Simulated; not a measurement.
Species: Np V. Configuration: [Xe] 4f14 5d10 5f3 6s1.5 6p6 7s0.5 (fractional occupations, a model configuration).

Method: scalar-relativistic Kohn-Sham, PBE, spin-polarised, spherical densities, point nucleus; open shells are filled with parallel spins first (spin-orbit coupling, left out, can overturn this in heavy ions); computed with a radial shooting solver on a logarithmic mesh with Libxc functionals.

Energy parts (Ry):
total: -57527.4622
kinetic: 68075.3881
electron-nucleus: -145727.9784
Hartree: 21084.7330
exchange-correlation: -959.6049

Orbitals (lengths in bohr, moments of r in powers of bohr; <r^-3> diverges for s and p1/2; r(90%) holds 90 % of the orbital's charge):
| orbital | occ. | eigenvalue (Ry) | <1/r> | <r^-3> | r(90%) |
|---|---|---|---|---|---|
| 1s up | 1 | -8766.395 | 125.5 | - | 0.0249 |
| 1s down | 1 | -8766.392 | 125.5 | - | 0.0249 |
| 2s up | 1 | -1648.488 | 29.57 | - | 0.0881 |
| 2s down | 1 | -1648.486 | 29.57 | - | 0.0881 |
| 2p up | 3 | -1363.734 | 24.49 | 49780 | 0.0862 |
| 2p down | 3 | -1363.732 | 24.49 | 49780 | 0.0862 |
| 3s up | 1 | -420.1378 | 10.88 | - | 0.214 |
| 3s down | 1 | -420.1117 | 10.88 | - | 0.214 |
| 3p up | 3 | -341.3558 | 9.458 | 12130 | 0.224 |
| 3p down | 3 | -341.3287 | 9.458 | 12130 | 0.224 |
| 3d up | 5 | -274.4364 | 8.764 | 1333 | 0.211 |
| 3d down | 5 | -274.4150 | 8.764 | 1333 | 0.211 |
| 4s up | 1 | -110.1799 | 4.751 | - | 0.450 |
| 4s down | 1 | -110.1611 | 4.750 | - | 0.450 |
| 4p up | 3 | -84.47083 | 4.163 | 3207 | 0.490 |
| 4p down | 3 | -84.45445 | 4.163 | 3207 | 0.490 |
| 4d up | 5 | -59.08325 | 3.761 | 322.1 | 0.520 |
| 4d down | 5 | -59.06520 | 3.761 | 322.0 | 0.520 |
| 4f up | 7 | -32.32314 | 3.419 | 72.29 | 0.537 |
| 4f down | 7 | -32.29623 | 3.419 | 72.29 | 0.537 |
| 5s up | 1 | -27.12495 | 2.148 | - | 0.920 |
| 5s down | 1 | -27.03872 | 2.152 | - | 0.918 |
| 5p up | 3 | -19.14142 | 1.850 | 767.8 | 1.04 |
| 5p down | 3 | -19.02673 | 1.855 | 772.8 | 1.04 |
| 5d up | 5 | -10.84647 | 1.541 | 63.41 | 1.25 |
| 5d down | 5 | -10.69848 | 1.547 | 64.04 | 1.24 |
| 5f up | 3 | -3.32251 | 1.041 | 7.232 | 1.94 |
| 5f down | 0 | -3.15276 | 1.037 | 7.218 | 1.97 |
| 6s up | 1 | -6.65417 | 0.9452 | - | 1.97 |
| 6s down | 0.5 | -6.48000 | 0.9394 | - | 1.98 |
| 6p up | 3 | -4.59416 | 0.7744 | 143.5 | 2.37 |
| 6p down | 3 | -4.45311 | 0.7659 | 139.1 | 2.40 |
| 7s up | 0.5 | -2.38259 | 0.4342 | - | 4.13 |
| 7s down | 0 | -2.30566 | 0.4334 | - | 4.12 |

The highest occupied level is 7s up at -32.417 eV. The configuration is held as typed, so some empty levels lie below it. The density falls to 0.001 e/bohr^3 at r = 3.75 bohr. Summed over all electrons, <r^2> = 50.28 bohr^2, which gives a Langevin (diamagnetic) susceptibility term of -39.8 x 10^-6 cm^3/mol. Spin moment in Bohr magnetons: 4.

Timing: the run behind this took 0.4 s (wall time) on one thread (processor not recorded).
